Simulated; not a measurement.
Values are calculated unless marked as measured or tabulated.
Question: Md69+, configuration [Ar] 3d10 4s2 4p2. Code: a radial shooting solver on a logarithmic mesh with Libxc functionals. Model: scalar-relativistic Kohn-Sham, LB94 model potential, spin-polarised, spherical densities, finite nucleus; open shells are filled with parallel spins first (spin-orbit coupling, left out, can overturn this in heavy ions); Fermi nuclear charge, rms radius 5.89 fm (estimated from 0.836 A^(1/3) + 0.57 fm). Some entries of the table are withheld. Estimate them.

orbital  occ.  eigenvalue (hartree)  <r> (bohr)
1s up       1             -5559.131     0.01179
1s down     1             -5559.119     0.01179
2s up       1             -1214.208     0.04934
2s down     1             -1214.122     0.04934
2p up       3             -1005.129     0.04731
2p down     3             -1005.018     0.04731
3s up       1             -431.8737      0.1260
3s down     1             -431.8218      0.1261
3p up       3             -374.2890      0.1315
3p down     3             -374.2620      0.1316
3d up       5                   (1)      0.1196
3d down     5                   (2)      0.1196
4s up       1             -213.2007      0.2490
4s down     1             -213.1474      0.2486
4p up       2             -191.6415      0.2633
4p down     0             -191.5105      0.2628

Answer: 
(1) 3d up eigenvalue (hartree): -333.1939
(2) 3d down eigenvalue (hartree): -333.1663

Timing: the run behind this needed 0.18 s on one thread (processor not recorded).
